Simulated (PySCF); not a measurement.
Isomers of C8H10N2, from PBE0-D3(BJ)/def2-SVP geometry optimisation, gas phase in PySCF. One conformer each, no zero-point energy, no frequencies.

**Question.** Which is lowest in electronic energy at this level?
A. `[CH2:1]=[CH:2][c:3]1[cH:4][cH:5][n:6][n:7]1[CH:8]1[CH2:9][CH2:10]1` with C1–C2–C3–C4 -7°, N6–N7–C8–C9 -37°: A = 1999, B = 1245, C = 803.1 MHz, dipole 2.04 D
B. `[CH3:1][c:2]1[cH:3][n:4][n:5][cH:6][c:7]1[CH:8]1[CH2:9][CH2:10]1` with C6–C7–C8–C9 -16°: A = 2328, B = 1123, C = 804.2 MHz, dipole 5.24 D
C. `[CH3:1]/[N:2]=[CH:3]\[c:4]1[cH:5][cH:6][n:7][cH:8][c:9]1[CH3:10]` with N2–C3–C4–C5 -55°: A = 2154, B = 1091, C = 789.8 MHz, dipole 0.78 D
D. `[CH3:1]/[C:2](=[CH:3]/[CH2:4][CH2:5][C:6]#[N:7])[CH2:8][C:9]#[N:10]` with C2–C3–C4–C5 -102°, C3–C4–C5–C6 64°, C1–C2–C8–C9 109°: A = 1609, B = 897.9, C = 799.0 MHz, dipole 3.90 D
E. `[N:1]#[C:2][C@H:3]1[CH2:4][CH2:5][C@H:6]([C:7]#[N:8])[CH2:9][CH2:10]1` with C2–C3–C4–C5 68°, C3–C4–C5–C6 55°, C4–C5–C6–C7 68°, C5–C6–C9–C10 55°: A = 2855, B = 920.3, C = 875.5 MHz, dipole 0.00 D

**Answer.** E. That is `N#C[C@H]1CC[C@H](C#N)CC1`, 5.6 kcal/mol below the next.

```csv
SMILES,mapped SMILES,E (Eh),relative (kcal/mol),relative (kJ/mol),dipole (D)
N#C[C@H]1CC[C@H](C#N)CC1,[N:1]#[C:2][C@H:3]1[CH2:4][CH2:5][C@H:6]([C:7]#[N:8])[CH2:9][CH2:10]1,-419.57416,0.0,0.0,0.00
C/N=C\c1ccncc1C,[CH3:1]/[N:2]=[CH:3]\[c:4]1[cH:5][cH:6][n:7][cH:8][c:9]1[CH3:10],-419.56519,5.6,23.6,0.78
C/C(=C/CCC#N)CC#N,[CH3:1]/[C:2](=[CH:3]/[CH2:4][CH2:5][C:6]#[N:7])[CH2:8][C:9]#[N:10],-419.53370,25.4,106.2,3.90
Cc1cnncc1C1CC1,[CH3:1][c:2]1[cH:3][n:4][n:5][cH:6][c:7]1[CH:8]1[CH2:9][CH2:10]1,-419.53221,26.3,110.1,5.24
C=Cc1ccnn1C1CC1,[CH2:1]=[CH:2][c:3]1[cH:4][cH:5][n:6][n:7]1[CH:8]1[CH2:9][CH2:10]1,-419.52815,28.9,120.8,2.04
```

As drawn, the lowest has a C≡N group, which the highest lacks; the highest has an aromatic ring, a three-membered ring and an N–N linkage, which the lowest lacks.

Time and hardware: 5 timed runs behind this (PBE0-D3(BJ)/def2-SVP geometry optimisation; inputs of 20 atoms) took 64 s to 4 min of wall time each (median 2.3 min), on one thread of Arm Neoverse V1 or Arm Neoverse V2 (where recorded). Some hosts were shared, so the times are rough.
